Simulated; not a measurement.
The structure below was handed to an optimiser as a first guess. [YH2]+, start shape: linear.

```xyz
3

Y      0.0000     0.0000     0.0000
H      0.0000     0.0000     2.1432
H      0.0000     0.0000    -2.1432
```
Charge +1, spin multiplicity 1.

Level of theory: MP2/def2-TZVP with def2 ECPs, restricted, no frozen orbitals.

After 5 energy evaluations the energy has fallen by 4.42 kcal/mol and the intended bonds are there, in a shape that is linear. The end point (D∞h): saddle of order 2, 760i, 760i cm⁻¹. The lowest imaginary mode moves mainly H2, H3. The symmetry of the start probably held the run here.
Pushed off the saddle, the structure relaxes by a further 22.2 kcal/mol and now the bonds are those of the previous point, in a shape that is bent, 108° (now against before: H–Y 1.89 against 2.00 Å; sorted bond angles differing by up to 72°). The end point (C2v): minimum.

Final geometry:
Distances (Å): Y1–H2 1.892, Y1–H3 1.892; angles (°): H2–Y1–H3 107.7.

Bonds are judged by distance (1.2 times the sum of covalent radii, 1.32 for bridging hydrogen, 1.5 where pieces are held stiffly; atoms across a flat four-ring of two O, N, S or halogen bridges, and doubly bridged s-block atoms, are not joined).
